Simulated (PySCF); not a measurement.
# What settings do to a single point of Gd(NO3)3

The sound run of Gd(NO3)3 (singlet in the valence; each metal's 4f electrons, 7 of them, lie in its core potential, out of spins and levels) uses PySCF 2.14.0, RKS BP86, Gd lcecp-1-SVP with ECP53, O def2-SVP, N def2-SVP; non-relativistic Hamiltonian with scalar-relativistic core potentials where named; density fitting; no spin-orbit coupling, grid (50, 194), threshold 1e-8 Eh and 55 cycles, at the relaxed geometry:

```xyz
13

Gd    0.0000    0.0000    0.0000
O     2.0918   -0.1703    1.0810
O     2.0918    0.1703   -1.0810
N     2.8088    0.0000    0.0000
O     4.0090    0.0000    0.0000
O    -0.8984    1.8967    1.0810
O    -1.1934    1.7264   -1.0810
N    -1.4044    2.4325    0.0000
O    -2.0045    3.4719    0.0000
O    -1.1934   -1.7264    1.0810
O    -0.8984   -1.8967   -1.0810
N    -1.4044   -2.4325    0.0000
O    -2.0045   -3.4719    0.0000
```

There Gd1 has a Mulliken charge of 1.17 e and the dipole about the centre of mass is 0.00 D. Each run below changes one thing and starts from free metal ions and neutral atoms unless it says otherwise; with 55 cycles, smearing, a level shift and second-order steps follow where DIIS fails, and their cycles count. Energy shifts count from the sound run. On f atoms grids over 110 angular points are at least (60, 302).

```csv
change,outcome,cycles,energy shift (eV),largest force component (eV/Å),charge on Gd1 (e),dipole about the centre of mass (D)
cycle limit 3,not converged,3,–,–,–,–
"grid (99, 590)",converged,13,0.0030,0.03,1.17,0.00
```

Q: One further run converged with energy shift (eV) 745.92, largest force component (eV/Å) 2785.74, charge on Gd1 (e) 1.47, dipole about the centre of mass (D) 2.07. Which change was it?
A. threshold 0.001
B. O10 put 0.5 Å from Gd1, limit 79 cycles
C. all coordinates × 0.94

A: B.

Q: And the other changes listed?

A: 
```json
{"change": "all coordinates × 0.94", "outcome": "converged", "cycles": "10", "energy shift (eV)": "2.67", "largest force component (eV/Å)": "8.66", "charge on Gd1 (e)": "1.01", "dipole about the centre of mass (D)": "0.00"}
{"change": "threshold 0.001", "outcome": "converged", "cycles": "8", "energy shift (eV)": "0.0054", "largest force component (eV/Å)": "0.40", "charge on Gd1 (e)": "1.17", "dipole about the centre of mass (D)": "0.11"}
```

Unsound on purpose, so not properties of the compound: O10 put 0.5 Å from Gd1, limit 79 cycles.

Forces carry noise of the integration grid, about 0.01 to 0.03 eV/Å.

An lcecp potential fixes the number of 4f electrons, so in runs with it no electron can move into or out of that shell.

Time and hardware: 7 timed runs behind this (inputs of 13 atoms; 1 unconverged or failed) lasted 2.4 to 72 s of wall time each (median 16 s), on 4 threads of Arm Neoverse V2. The hosts were shared, so the times are rough.
